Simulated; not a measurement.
N, 7 electrons, occupied as [He] 2s2 2p(up 3, down 0). Method: scalar-relativistic Kohn-Sham, LDA (Slater exchange, Perdew-Wang correlation), spin-polarised, spherical densities, finite nucleus; Fermi nuclear charge, rms radius 2.5582 fm; computed with a radial shooting solver on a logarithmic mesh with Libxc functionals.

Radial electron density D(r) = 4 pi r^2 rho(r):

```
   r/bohr * D(r) (the largest magnitude, 7.33, reaches the edge; | marks zero)
  0.01528 |   *
  0.01709 |   *
  0.01897 |    *
  0.02122 |     *
  0.02354 |       *
  0.02633 |        *
  0.02922 |          *
  0.03268 |            *
  0.03655 |              *
  0.04056 |                 *
  0.04537 |                    *
  0.05034 |                       *
  0.05631 |                           *
  0.06248 |                              *
  0.06988 |                                   *
  0.07816 |                                       *
  0.08673 |                                          *
  0.09701 |                                              *
   0.1076 |                                                 *
   0.1204 |                                                    *
   0.1336 |                                                     *
   0.1494 |                                                      *
   0.1671 |                                                     *
   0.1855 |                                                   *
   0.2074 |                                                *
   0.2302 |                                            *
   0.2574 |                                       *
   0.2857 |                                  *
   0.3195 |                            *
   0.3574 |                        *
   0.3965 |                    *
   0.4435 |                  *
   0.4922 |                 *
   0.5505 |                 *
   0.6108 |                  *
   0.6832 |                    *
   0.7642 |                      *
   0.8479 |                        *
   0.9484 |                         *
    1.052 |                         *
    1.177 |                       *
    1.306 |                     *
    1.461 |                  *
    1.634 |               *
    1.813 |            *
    2.028 |         *
     2.25 |      *
    2.517 |    *
    2.793 |  *
    3.124 | *
    3.494 |*
    3.877 |*
    4.336 *
    4.812 *
    5.382 *
    5.972 *
    6.679 *
```

D(r) has 2 maxima, at r = 0.149, 0.987 bohr, and minima at 0.504 bohr, inside which lie 2.17 electrons.

The run behind this took 0.06 s (wall time) on one thread (processor not recorded).
